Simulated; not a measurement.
`CNCF` + `C[NH][ZnH]` → `C[N](C)[ZnH]` + `NCF` at 700 K and 1 bar (substitution at a C–N bond).

Isolated molecules relaxed with PBE0-D4/def2-TZVP; ΔE leaves out vibrations. CCSD(T)/CBS adds triple-zeta CCSD(T) − MP2 to the extrapolated MP2 energy (def2 sets, frozen cores). Scalar relativity is left out up to krypton. Each species was taken in one conformer, which may not be the lowest.

```tsv
species	CCSD(T)/CBS energy (Eh)	H − E (kJ/mol)	S (J/(mol·K))
`CNCF`	-234.19797	284.7	380.4
`C[NH][ZnH]`	-1874.12279	211.9	386.4
`C[N](C)[ZnH]`	-1913.37223	300.7	429.9
`NCF`	-194.94856	194.8	321.8
```

H − E and S are ideal-gas, rigid-rotor, harmonic terms from PBE0-D4/def2-TZVP, for one conformer and one mirror image of each species. 1 Eh = 2625.50 kJ/mol, R = 8.31446 J/(mol·K).

By hand: ΔE, ΔH, ΔS and ΔG.

ΔE = (-1913.37223) + (-194.94856) − (-234.19797) − (-1874.12279) = -0.00003 Eh = -0.1 kJ/mol. Δ(H − E) = 300.7 + 194.8 − 284.7 − 211.9 = -1.1, so ΔH = -1.2 kJ/mol. ΔS = 429.9 + 321.8 − 380.4 − 386.4 = -15.1 J/(mol·K). ΔG = -1.2 − 700 × (-15.1)/1000 = 9.4 kJ/mol.

By hand: the equilibrium constant, and the temperature at which ΔG would vanish if ΔH and ΔS stayed fixed.

log₁₀ K = −ΔG/(RT ln 10) = -0.7. ΔG = 0 at ΔH/ΔS = 79 K, though so small a ΔH makes that figure unsure.

TΔS isn't small against ΔH here. A doubt of 5 kJ/mol in ΔE shifts log₁₀ K by 0.4 here. Other conformers and mirror images would add mixing entropy, several J/(mol·K) or more a flexible species. These are equilibria of isolated gas molecules and say nothing of rates. Largest T1 diagnostic: 0.015 (customary marks: 0.02 for closed shells, 0.045 for open ones).

Wall-clock times of runs on species here (7 to 11 atoms): PBE0-D4/def2-TZVP relaxation (4 runs), 8 to 19 s each; PBE0-D4/def2-TZVP vibrational analysis (4 runs), 32 s to 2 min each. They ran on 2 to 4 threads of various AMD EPYC, Arm Neoverse and Intel Xeon processors. The hosts were shared, and the program was a development build.
